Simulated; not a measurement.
Consider the ligand exchange at a W–C bond: `[CH3][W]([NH2])(=[O])=[S]` + NH₃ → `[NH2][W]([NH2])(=[O])=[S]` + CH₄.

Computed with an electronic-structure code on PBE0-D4/def2-TZVP structures; ΔE is electronic, products minus reactants. CCSD(T)/CBS adds triple-zeta CCSD(T) − MP2 to the extrapolated MP2 energy (def2 sets, frozen cores). This one scheme is used for every species. DFT in def2-TZVPP. def2 core potentials past Kr. For W outer-core shells are correlated without core-valence functions, which leaves a few kJ/mol of doubt a bond. Each species was taken in one conformer, which may not be the lowest.

(1) Is it downhill or uphill in electronic energy at CCSD(T)/CBS, and by how much? (An estimate is asked.)

(2) What do these levels give: B97M-V, ωB97X-V, r2SCAN, LC-ωPBE, HF/def2-SVP, CCSD(T)/def2-TZVPP? (Estimate.)

Largest T1 diagnostic among the species: 0.022, so the coupled-cluster value is less sure than usual.

Results:

(1) The calculation gave: Downhill: ΔE = -73.8 kJ/mol.

(2) Computed: B97M-V -81.9, ωB97X-V -79.4, r2SCAN -82.5, LC-ωPBE -81.3, HF/def2-SVP -86.7, CCSD(T)/def2-TZVPP -73.7 kJ/mol.

In def2-TZVPP, CCSD(T) changes the Hartree–Fock value by +8.2 kJ/mol (the triples alone add −0.8 kJ/mol) and MP2 changes it by +6.1 kJ/mol. Leaving LDA and LC-ωPBE aside and taking each functional with its dispersion term where it has one, the values, not all of them listed here, spread over 7.3 kJ/mol, from CAM-B3LYP-D4 to ωB97M-V. LDA lies −3.2 kJ/mol from PBE without D4. At CCSD(T), def2-SVP lies −8.5 kJ/mol from the extrapolated value and def2-TZVPP +0.0 kJ/mol.

Wall times of runs on species here (4 to 10 atoms): PBE0-D4/def2-TZVPP single point (4 runs), 0.25 to 3.3 s each; LC-wPBE/def2-TZVPP single point (3 runs), 0.75 to 2.9 s each; wB97M-V/def2-TZVPP single point (4 runs), 0.9 to 14 s each; CCSD(T)/def2-TZVPP single point (4 runs), 0.55 s to 5.1 min each. They ran on 2 to 4 threads of AMD EPYC 7R13 or Arm Neoverse V2 (where recorded). Some hosts were shared, so the times are rough. The program was a development build.
